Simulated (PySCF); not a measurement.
Li (SMILES [Li+]), charge +1, singlet.

Here is a job for PySCF.
```python
from pyscf import gto, scf, dft

mol = gto.M(
    atom='''
Li    0.00000000    0.00000000    0.00000000
''',
    basis='aug-cc-pvtz',
    charge=1,
    verbose=4,
)

mf = dft.RKS(mol)
mf.xc = 'b3lyp'
mf = mf.density_fit(auxbasis='def2-universal-jkfit')
mf.kernel()
```

Predict the HOMO energy from DF-B3LYP/aug-cc-pVTZ (PySCF).

-63.98 eV

What is the computed HOMO-LUMO gap (DF-B3LYP/aug-cc-pVTZ)?

57.00 eV

Estimate the total energy that DF-B3LYP/aug-cc-pVTZ returns for this input.

-7.2854 Eh

Give the number of basis functions at the level DF-B3LYP/aug-cc-pVTZ.

46
